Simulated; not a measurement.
`[OH][GeH]1[O][AlH]1`. Total charge 0; spin multiplicity 1.

```xyz
7

O     0.813    0.568    1.791
Ge   -0.223   -0.371    0.692
O    -0.922    0.718   -0.661
Al   -0.092   -0.399   -1.644
H     1.578    0.942    1.350
H    -1.334   -0.835    1.651
H     0.180   -0.623   -3.180
```

Question: List the harmonic frequencies (cm⁻¹, unscaled) at PBE0-D4/def2-TZVP. (Best estimate.)

Answer: The calculation gave: 151, 193, 270, 365, 408, 418, 619, 627, 697, 733, 862, 940, 1954, 2130, 3899.

Question: Is this a minimum?

Answer: Yes, all 15 modes are real.

Question: Give the ideal-gas thermochemistry at 298.15 K and 1 bar (rigid rotor, harmonic oscillator; point group C1, symmetry number 1).

Answer: Zero-point energy 85.3 kJ/mol; H(298) − E = 103.7 kJ/mol; entropy 325.5 J/(mol·K), of which translation 170.0, rotation 109.2, vibration 46.3; G(298) − E = 6.7 kJ/mol.

Question: And at 400, 500, 600, 800 and 1000 K?

Answer: 
```csv
T (K),H − E (kJ/mol),S (J/mol/K),G − E (kJ/mol)
400,114.0,355.0,-28.0
500,125.2,379.9,-64.8
600,137.1,401.7,-103.9
800,162.5,438.2,-188.0
1000,189.4,468.1,-278.7
```

Question: Rotational constants (cm⁻¹)?

Answer: 0.336, 0.08164, 0.08032.

Wall times of runs on this molecule (7 atoms): PBE0-D4/def2-TZVP relaxation, 37 s; PBE0-D4/def2-TZVP vibrational analysis, 2.1 min. They ran on 2 threads of Arm Neoverse V2. The hosts were shared, and the program was a development build.
